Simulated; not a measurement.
```yaml
crystal:
  periodic: [false, false, false]
  atoms:
    - {symbol: B, position_ang: [-0.759283, 0.402557, 1.444954]}
    - {symbol: B, position_ang: [0.087718, 0.226027, 0.029057]}
    - {symbol: O, position_ang: [0.934015, 0.792735, -0.788540]}
    - {symbol: C, position_ang: [0.519329, -0.479289, -1.252756]}
    - {symbol: F, position_ang: [1.527756, -1.318155, -1.148764]}
    - {symbol: H, position_ang: [-1.878413, 0.868273, 1.507825]}
    - {symbol: H, position_ang: [-0.352426, -0.093072, 2.467012]}
    - {symbol: H, position_ang: [0.047273, -0.458718, -2.250424]}
basis:
  gaussian: {orbitals: def2-TZVP}
magnetization: {spin_polarized: true, initial_magnetization: 0}
hamiltonian: {xc: {name: HF}}
correlation: {method: mp2, frozen_orbitals: {B: 9}}
accuracy: high
output: {forces: true}
```

```sh
$ dft run in.yaml --threads 2 --pin off --events-out ev --progress --plain --max-ram 4352MiB
```

Output, abridged:

```
Functional definition: HF
Error: "frozen_orbitals" has no count for O
```

Problem. Something in this input is off. What?

Solution. Frozen orbitals are typed for one element alone, and the program wants a count for each. The input was rejected before any iteration.
